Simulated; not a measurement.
System: SiHICl, charge 0, doublet. SiHICl (SMILES Cl[SiH]I, doublet).
B3LYP-D3(BJ)/def2-TZVP minimum from the program:
```xyz
4

Si    -1.3106    -0.3110     0.4716
Cl    -2.2060     1.4149    -0.2264
I      1.0809    -0.3661    -0.0888
H     -1.4370    -0.2933     1.9538
```
Charge 0, spin multiplicity 2.

Total energies in hartree. Radicals and triplets start from unrestricted determinants; spin-orbit coupling is neglected. Correlated methods leave the cores frozen (noble-gas shells, and filled d and f shells in the p block). Past Kr the def2 sets carry scalar-relativistic core potentials. Where a partner has so few electrons that a lower coupled-cluster level is exact, that level stands in. Spin-orbit terms, left out, reach several kcal/mol for Br and I, and more for heavier atoms.

```tsv
species	HF/def2-TZVPP	CCSD(T)/def2-TZVPP	HF/def2-QZVPP	CCSD(T)/def2-QZVPP	CCSD(T)/def2-SVP	CCSDT(Q)/def2-SVP
1: SiHICl (SMILES I[SiH]Cl, doublet)	-1045.75417	-1046.23747	-1045.77707	-1046.30952	-1045.82628	-1045.82795
2: Si (triplet)	-288.85084	-288.92770	-288.85873	-288.93839	-288.81556	-288.81596
3: Cl (doublet)	-459.47685	-459.66464	-459.48954	-459.69535	-459.44599	-459.44629
4: I (doublet)	-296.65857	-296.79430	-296.65973	-296.81374	-296.74085	-296.74112
5: H (doublet)	-0.49981	-0.49981	-0.49998	-0.49998	-0.49928	-0.49928
```

Question: Work out the atomisation energy (electronic, to ground-state atoms) in kcal/mol: take Hartree-Fock from def2-QZVPP, extrapolate the CCSD(T) correlation energy as X^-3 (X = 3, 4), and add CCSDT(Q) - CCSD(T) in def2-SVP. 1 hartree = 627.51 kcal/mol.

Answer: 
Species 1: correlation (64·(-0.53245) - 27·(-0.48330))/37 = -0.56832; step -0.00167; E1 = -1045.77707 + (-0.56832) + (-0.00167) = -1046.34706
Species 2: correlation (64·(-0.07966) - 27·(-0.07686))/37 = -0.08170; step -0.00040; E2 = -288.85873 + (-0.08170) + (-0.00040) = -288.94083
Species 3: correlation (64·(-0.20581) - 27·(-0.18779))/37 = -0.21896; step -0.00030; E3 = -459.48954 + (-0.21896) + (-0.00030) = -459.70880
Species 4: correlation (64·(-0.15401) - 27·(-0.13573))/37 = -0.16735; step -0.00027; E4 = -296.65973 + (-0.16735) + (-0.00027) = -296.82735
Species 5: correlation (64·(0.00000) - 27·(0.00000))/37 = 0.00000; step +0.00000; E5 = -0.49998 + (0.00000) + (+0.00000) = -0.49998
-1·E1 +1·E2 +1·E3 +1·E4 +1·E5 = 0.37010 hartree = 232.2 kcal/mol.
